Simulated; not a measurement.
All-electron atom: the zirconium ion Zr3+ in [Kr] 4d1.

All-electron calculation, Dirac Kohn-Sham, LDA (Slater exchange, Perdew-Wang correlation), spin-unpolarised, spherical densities, finite nucleus; open shells fill j = l - 1/2 first; Fermi nuclear charge, rms radius 4.2694 fm. Program: a radial shooting solver on a logarithmic mesh with Libxc functionals.

Energy parts (eV):
| part | energy |
|---|---|
| total | -97781.110 |
| kinetic | 101018.509 |
| electron-nucleus | -235068.309 |
| Hartree | 39244.176 |
| exchange-correlation | -2975.486 |

Orbitals (lengths in bohr, moments of r in powers of bohr; r(max) is where P^2 peaks; r(90%) holds 90 % of the orbital's charge):
orbital,occ.,eigenvalue (eV),r(max),r(90%)
1s1/2,2,-17818.66,0.02417,0.0664
2s1/2,2,-2493.178,0.1373,0.252
2p1/2,2,-2286.369,0.1070,0.227
2p3/2,4,-2200.665,0.1106,0.233
3s1/2,2,-431.2128,0.4088,0.680
3p1/2,2,-354.1820,0.3964,0.691
3p3/2,4,-340.5104,0.4056,0.706
3d3/2,4,-204.1450,0.3450,0.726
3d5/2,6,-201.6440,0.3477,0.731
4s1/2,2,-81.5844,1.073,1.75
4p1/2,2,-60.5286,1.153,1.96
4p3/2,4,-58.6539,1.178,2.00
4d3/2,1,-28.4678,1.498,2.81
4d5/2,0,-28.2785,1.509,2.83

The highest occupied level is 4d3/2 at -28.468 eV. The electron density at the nucleus is 7.44e+04 e/bohr^3. The density falls to 0.001 e/bohr^3 at r = 3.24 bohr. For comparison, the ionisation energy in NIST's Atomic Spectra Database is 34.418 eV (measured). In exact Kohn-Sham theory the highest level is minus the ionisation energy, but local and semilocal functionals leave it too shallow, through self-interaction and a potential that decays too fast; potentials with the right tail come closer. Summed over all electrons, <r^2> = 24.16 bohr^2, which gives a Langevin (diamagnetic) susceptibility term of -19.1 x 10^-6 cm^3/mol.

Beside tabulated values, note that spin-unpolarised runs miss the spin-polarisation part of the exchange energy of open shells.

The calculation behind this took 0.1 s of wall time on one thread (processor not recorded).
